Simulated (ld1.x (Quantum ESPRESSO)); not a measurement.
## uranium (U) TM: all-electron and pseudo phase curves

```json
{
 "Element": "uranium (U)",
 "Generator": "ld1.x (Quantum ESPRESSO) 7.5",
 "Type": "norm-conserving Troullier–Martins (Kleinman–Bylander form)",
 "Functional": "LDA (PZ)",
 "Relativity": "scalar-relativistic",
 "Frozen core": "[Xe] 4f14 5d10",
 "Valence charge": "14",
 "Reference configuration": "5f3 6s2 6p6 6d1 7s2 7p0",
 "Partial waves": "6p (bound): rc 3.20 bohr; 6d (bound): rc 2.35 bohr; 5f (bound): rc 1.65 bohr; 6s (bound): rc 1.50 bohr",
 "Local potential": "the s channel",
 "Core correction": "Bessel-smoothed model core inside 0.90 bohr"
}
```

Occupied shells without a wave of their own: 7s. They enter only through the test configuration that unscreens the potential, and ld1.x also counts them in the model core charge.

The phase is arctan(r·u′/u) with u = r·R(r), unwrapped; energies in Ry, scanned from -6 to 5 Ry. A pole is an energy at which the radial function vanishes at the test radius. The pseudo phase is shifted by a multiple of π to meet the all-electron one at the reference energy, and phase errors are pseudo minus all-electron; the curves can meet again beyond the range given. Levels narrower than the energy grid can be missing from the lists of poles.

Q: For each channel, where are the poles, and over which energies does the pseudopotential scatter like the atom?

A:

```tsv
channel	radius (bohr)	reference energy (Ry)	poles, all-electron	poles, pseudo	unbroken range about the reference energy with phases within 0.05 rad	phase error 1 Ry above the reference energy (rad)
s	3.48	-3.53	-3.52, 1.24	-3.52, 1.18	below -0.3	-0.000
p	3.48	-1.72	-1.63, 2.58	-1.63, 2.22	below 0.0	-0.005
d	3.48	-0.18	0.41, 4.67	0.40, 4.28	below 1.7	-0.004
f	3.48	-0.26	-0.20, 2.83	-0.20, 2.89	below 4.3	+0.005
```

ld1.x takes every shell without a wave as core, so the model core holds the 7s electrons as well and exchange and correlation see them twice. This cancels in the reference configuration, but the file is broken for other ones, and its errors say nothing about a proper core correction.

Phases in the s channel:

```
E (Ry)  all-electron  pseudo
 -6.00         1.444   1.444
 -5.74         1.441   1.441
 -5.48         1.437   1.437
 -5.22         1.433   1.433
 -4.96         1.429   1.429
 -4.70         1.423   1.423
 -4.44         1.417   1.417
 -4.18         1.410   1.410
 -3.92         1.398   1.398
 -3.66         1.363   1.363
 -3.40        -1.715  -1.715
 -3.14        -1.744  -1.744
 -2.88        -1.759  -1.759
 -2.62        -1.774  -1.774
 -2.36        -1.791  -1.791
 -2.10        -1.811  -1.812
 -1.84        -1.838  -1.838
 -1.58        -1.873  -1.873
 -1.32        -1.924  -1.925
 -1.06        -2.005  -2.008
 -0.80        -2.155  -2.161
 -0.54        -2.496  -2.518
 -0.28        -3.323  -3.377
 -0.02        -4.093  -4.125
  0.24        -4.402  -4.419
  0.50        -4.543  -4.555
  0.76        -4.623  -4.633
  1.02        -4.677  -4.686
  1.28        -4.718  -4.727
  1.54        -4.753  -4.763
  1.80        -4.784  -4.796
  2.06        -4.816  -4.830
  2.32        -4.851  -4.871
  2.58        -4.894  -4.922
  2.84        -4.951  -4.997
  3.10        -5.038  -5.127
  3.36        -5.197  -5.410
  3.62        -5.564  -6.171
  3.88        -6.442  -7.076
  4.14        -7.177  -7.434
  4.40        -7.462  -7.584
  4.66        -7.592  -7.665
  4.92        -7.665  -7.716
```

Cost: the calculation behind this took 7.2 s on one thread (processor not recorded).
